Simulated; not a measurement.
The protactinium ion Pa+, 90 electrons, occupied as [Rn] 7s2 7p2 (not the ground configuration). Calculated with a radial shooting solver on a logarithmic mesh with Libxc functionals: scalar-relativistic Kohn-Sham, LDA (Slater exchange, Perdew-Wang correlation), spin-polarised, spherical densities, point nucleus; open shells are filled with parallel spins first (spin-orbit coupling, left out, can overturn this in heavy ions).

Normalised radial functions P(r) = r R(r), r in bohr:

| r | 6s up | 7s down | 7p up |
|---|---|---|---|
| 0.001044 | 0.0685 | 0.0295 | 0.0009 |
| 0.001226 | 0.0756 | 0.0326 | 0.0012 |
| 0.001438 | 0.0831 | 0.0358 | 0.0016 |
| 0.001688 | 0.0910 | 0.0392 | 0.0020 |
| 0.001981 | 0.0990 | 0.0426 | 0.0026 |
| 0.002324 | 0.1070 | 0.0461 | 0.0034 |
| 0.002728 | 0.1147 | 0.0494 | 0.0043 |
| 0.003227 | 0.1220 | 0.0526 | 0.0056 |
| 0.003787 | 0.1278 | 0.0551 | 0.0072 |
| 0.004444 | 0.1319 | 0.0568 | 0.0092 |
| 0.005215 | 0.1333 | 0.0574 | 0.0117 |
| 0.00612 | 0.1314 | 0.0566 | 0.0147 |
| 0.007181 | 0.1249 | 0.0538 | 0.0185 |
| 0.008427 | 0.1130 | 0.0487 | 0.0231 |
| 0.00989 | 0.0945 | 0.0407 | 0.0285 |
| 0.01161 | 0.0688 | 0.0296 | 0.0348 |
| 0.01362 | 0.0354 | 0.0152 | 0.0417 |
| 0.01598 | -0.0052 | -0.0023 | 0.0492 |
| 0.01876 | -0.0514 | -0.0221 | 0.0566 |
| 0.02201 | -0.0999 | -0.0431 | 0.0631 |
| 0.02583 | -0.1457 | -0.0628 | 0.0677 |
| 0.03031 | -0.1818 | -0.0783 | 0.0689 |
| 0.03557 | -0.1998 | -0.0861 | 0.0649 |
| 0.04174 | -0.1910 | -0.0822 | 0.0542 |
| 0.04898 | -0.1487 | -0.0640 | 0.0357 |
| 0.05748 | -0.0717 | -0.0307 | 0.0093 |
| 0.06746 | 0.0329 | 0.0144 | -0.0228 |
| 0.07916 | 0.1469 | 0.0635 | -0.0560 |
| 0.09364 | 0.2449 | 0.1056 | -0.0841 |
| 0.1099 | 0.2822 | 0.1214 | -0.0951 |
| 0.129 | 0.2369 | 0.1015 | -0.0829 |
| 0.1513 | 0.1034 | 0.0436 | -0.0446 |
| 0.1776 | -0.0903 | -0.0401 | 0.0141 |
| 0.2084 | -0.2810 | -0.1219 | 0.0778 |
| 0.2446 | -0.3879 | -0.1667 | 0.1239 |
| 0.287 | -0.3461 | -0.1463 | 0.1300 |
| 0.3368 | -0.1439 | -0.0566 | 0.0853 |
| 0.3952 | 0.1578 | 0.0747 | -0.0022 |
| 0.4638 | 0.4400 | 0.1934 | -0.1037 |
| 0.5443 | 0.5722 | 0.2411 | -0.1788 |
| 0.6387 | 0.4725 | 0.1826 | -0.1908 |
| 0.7496 | 0.1511 | 0.0278 | -0.1241 |
| 0.8796 | -0.2897 | -0.1670 | 0.0061 |
| 1.032 | -0.7017 | -0.3209 | 0.1567 |
| 1.211 | -0.9584 | -0.3626 | 0.2724 |
| 1.422 | -1.0051 | -0.2612 | 0.3060 |
| 1.668 | -0.8698 | -0.0392 | 0.2356 |
| 1.958 | -0.6354 | 0.2371 | 0.0724 |
| 2.297 | -0.3937 | 0.4838 | -0.1429 |
| 2.718 | -0.1987 | 0.6384 | -0.3651 |
| 3.189 | -0.0862 | 0.6588 | -0.5198 |
| 3.742 | -0.0306 | 0.5729 | -0.5848 |
| 4.392 | -0.0087 | 0.4269 | -0.5532 |
| 5.154 | -0.0019 | 0.2728 | -0.4475 |
| 6.048 | -0.0003 | 0.1481 | -0.3093 |
| 7.097 | 0.0000 | 0.0671 | -0.1811 |
| 8.329 | 0.0000 | 0.0248 | -0.0886 |
| 9.774 | 0.0000 | 0.0073 | -0.0356 |
| 11.47 | 0.0000 | 0.0016 | -0.0115 |
| 13.46 | 0.0000 | 0.0003 | -0.0029 |

6s up: eigenvalue -64.934 eV, 5 radial nodes at r = 0.0157, 0.0643, 0.165, 0.365, 0.794 bohr, <r> = 1.46 bohr, 90 % of the charge inside 2.06 bohr. 7s down: eigenvalue -13.240 eV, 6 radial nodes at r = 0.0157, 0.0643, 0.165, 0.362, 0.767, 1.71 bohr, <r> = 3.30 bohr, 90 % of the charge inside 4.69 bohr. 7p up: eigenvalue -8.505 eV, 5 radial nodes at r = 0.0603, 0.171, 0.394, 0.874, 2.07 bohr, <r> = 4.20 bohr, 90 % of the charge inside 5.95 bohr.

The calculation behind this took 0.39 s on one thread (processor not recorded).
